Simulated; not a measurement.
Reactions of `CCS[SiH3]`.

Program: an electronic-structure code. Geometries: PBE0-D4/def2-TZVP. ΔE: electronic, gas phase. CBS: MP2 limit from def2 TZ/QZ plus the TZ coupled-cluster correction, frozen cores. This one scheme is used for every species. DFT in def2-TZVPP. def2 core potentials past Kr. For Cd, Ge outer-core shells are correlated without core-valence functions, which leaves a few kJ/mol of doubt a bond. Scalar relativity is left out up to krypton. Each species was taken in one conformer, which may not be the lowest.

```json
{"reaction": "`CCS[SiH3]` + `[NH2][Cd][OH]` → `[NH2][Cd][O][SiH3]` + `CCS`", "CCSD/CBS(def2) (kJ/mol)": "-57", "PBE0-D4 (kJ/mol)": "-45", "r2SCAN-D4 (kJ/mol)": "-49", "ωB97X-V (kJ/mol)": "-57", "CCSD(T)/CBS(def2) (kJ/mol)": "-53"}
{"reaction": "`CCS[SiH3]` + `C=CC(=O)O` → methyl acrylate + `CS[SiH3]`", "CCSD/CBS(def2) (kJ/mol)": "45", "PBE0-D4 (kJ/mol)": "44", "r2SCAN-D4 (kJ/mol)": "41", "ωB97X-V (kJ/mol)": "39", "CCSD(T)/CBS(def2) (kJ/mol)": "45"}
{"reaction": "`CCS[SiH3]` + `[NH2][Ge][Cl]` → `CCS[SiH2]Cl` + `[NH2][GeH]`", "CCSD/CBS(def2) (kJ/mol)": "33", "PBE0-D4 (kJ/mol)": "34", "r2SCAN-D4 (kJ/mol)": "36", "ωB97X-V (kJ/mol)": "34", "CCSD(T)/CBS(def2) (kJ/mol)": "33"}
{"reaction": "`CCS[SiH3]` + `C[Si](F)(S)S` → `C[Si](F)([SiH3])S` + `CCSS`", "CCSD/CBS(def2) (kJ/mol)": "152", "PBE0-D4 (kJ/mol)": "139", "r2SCAN-D4 (kJ/mol)": "145", "ωB97X-V (kJ/mol)": "146", "CCSD(T)/CBS(def2) (kJ/mol)": "150"}
{"reaction": "`CCS[SiH3]` + `CC1=NB1` → `CCS[SiH2]C` + `B1C=N1`", "CCSD/CBS(def2) (kJ/mol)": "-11", "PBE0-D4 (kJ/mol)": "-7", "r2SCAN-D4 (kJ/mol)": "-8", "ωB97X-V (kJ/mol)": "-8", "CCSD(T)/CBS(def2) (kJ/mol)": "-11"}
{"reaction": "`CCS[SiH3]` + `C=N` → `C=NCC` + `[SiH3]S`", "CCSD/CBS(def2) (kJ/mol)": "-2", "PBE0-D4 (kJ/mol)": "-3", "r2SCAN-D4 (kJ/mol)": "-4", "ωB97X-V (kJ/mol)": "-4", "CCSD(T)/CBS(def2) (kJ/mol)": "0"}
```

Largest T1 diagnostic: 0.016, for `[NH2][Cd][OH]`.

Wall times of runs on species here (5 to 15 atoms): PBE0-D4/def2-TZVPP single point (19 runs), 0.65 to 7.5 s each on 2 to 4 threads, plus one NVIDIA H100 GPU for one of the runs; PBE0-D4/def2-TZVP vibrational analysis (15 runs), 11 s to 6.6 min each on 2 to 4 threads. They ran on various AMD EPYC, Arm Neoverse and Intel Xeon processors (where recorded). Some hosts and some GPUs were shared, and the program was a development build.
